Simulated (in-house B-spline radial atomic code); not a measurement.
Radial electron density of Rn+, [Xe] 4f14 5d10 6s2 6p5. Computed with a radial B-spline atomic code at the basis-set limit: Dirac-Kohn-Sham B3LYP, spherical fractional occupations, Fermi nucleus of rms radius 5.6915 fm.

Caution: exact exchange at fractional occupations of open shells leaves self-interaction of up to several eV.

Columns: r (bohr), 4πr²n(r) (electrons per bohr), bar.

```
0.000364    3.636 #
0.000455    5.112 #
0.000569    7.146 ##
0.000712    9.931 ###
 0.00089    13.68 ####
 0.00111    18.62 #####
 0.00139    25.22 #######
 0.00174    33.72 #########
 0.00218    44.44 ############
 0.00272    57.18 ###############
 0.00341    72.22 ####################
 0.00426    88.28 ########################
 0.00533    104.3 ############################
 0.00666    117.9 ################################
 0.00833    126.7 ##################################
  0.0104    128.9 ###################################
   0.013    124.5 ##################################
  0.0163    117.1 ################################
  0.0204    113.7 ###############################
  0.0255    121.2 #################################
  0.0319    139.8 ######################################
  0.0399    158.8 ###########################################
  0.0499    162.4 ############################################
  0.0624    146.7 ########################################
   0.078    131.2 ####################################
  0.0976    138.1 #####################################
   0.122    155.1 ##########################################
   0.153    144.1 #######################################
   0.191    107.2 #############################
   0.239    91.81 #########################
   0.299    105.7 #############################
   0.373    100.9 ###########################
   0.467    66.61 ##################
   0.584    39.62 ###########
    0.73    31.49 #########
   0.914    25.49 #######
    1.14    16.36 ####
    1.43     9.39 ###
    1.79    6.075 ##
    2.24    3.948 #
     2.8    2.076 #
     3.5   0.7893 
    4.37   0.2045 
    5.47  0.03192 
    6.84 0.002717 
    8.55 0.0001111
```

On this grid the curve has 4 maxima, near 0.0104, 0.0499, 0.122, 0.299 bohr.

The 6p1/2 radial function P(r) = rR(r), positive near the nucleus, with its small component Q(r) (sign convention: Q ≈ (P' + κP/r)/2c):

```tsv
r (bohr)	P	Q
0.000233	0.001434	0.004253
0.000364	0.002233	0.006016
0.000569	0.003403	0.00844
0.00089	0.005196	0.01173
0.00139	0.008045	0.01608
0.00218	0.0128	0.02169
0.00341	0.02079	0.02831
0.00533	0.03426	0.03519
0.00833	0.05604	0.04031
0.013	0.08729	0.04003
0.0204	0.1211	0.02959
0.0319	0.1268	0.007575
0.0499	0.05191	-0.01665
0.078	-0.1089	-0.02162
0.122	-0.1727	0.000574
0.191	0.07726	0.01606
0.299	0.2495	-0.0004586
0.467	-0.1661	-0.01062
0.73	-0.361	0.001466
1.14	0.2968	0.00665
1.79	0.7886	0.001936
2.8	0.5318	-0.0006147
4.37	0.1449	-0.0003689
6.84	0.01218	-4.031e-05
```

Time and hardware: the calculation behind this took 3.6 s on one thread (processor not recorded).
